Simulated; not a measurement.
Reactions of `C[S][In]([F])[F]`.

Gas-phase electronic energies from the program, PBE0-D4/def2-TZVP geometries. CCSD(T)/CBS is the MP2 limit (def2-TZVPP, def2-QZVPP) plus CCSD(T) − MP2 in def2-TZVPP, frozen cores. This one scheme is used for every species. DFT in def2-TZVPP. def2 core potentials past Kr. For Br, In outer-core shells are correlated without core-valence functions, which leaves a few kJ/mol of doubt a bond. Scalar relativity is left out up to krypton. One conformer a species, not always the lowest.

| reaction | PBE0-D4 (kcal/mol) | r2SCAN-D4 (kcal/mol) | CCSD(T)/CBS(def2) (kcal/mol) |
| --- | --- | --- | --- |
| `C[S][In]([F])[F]` + `[SiH3]C1C=N1` → `C[SiH2]C1C=N1` + `[F][In]([F])[SH]` | -14.5 | -14.9 | -14.5 |
| `C[S][In]([F])[F]` + `CCO` → `CC[O][In]([F])[F]` + CH₃SH | 18.6 | 16.8 | 15.8 |
| `C[S][In]([F])[F]` + CH₃OH → `C[O][In]([F])[F]` + CH₃SH | 20.2 | 18.6 | 18.0 |
| `C[S][In]([F])[F]` + HBr → `[F][In]([F])[Br]` + CH₃SH | -8.2 | -8.1 | -8.4 |
| `C[S][In]([F])[F]` + `[SiH3]N[SiH3]` → `CN([SiH3])[SiH3]` + `[F][In]([F])[SH]` | 5.6 | 6.1 | 6.0 |

Largest T1 diagnostic: 0.017, for `C[O][In]([F])[F]`.

Wall-clock times of runs on species here: PBE0-D4/def2-TZVP vibrational analysis (13 runs), 3.5 s to 3.6 min each. They ran on 2 to 4 threads of various AMD EPYC, Arm Neoverse and Intel Xeon processors (where recorded). Some shared hosts; development build.
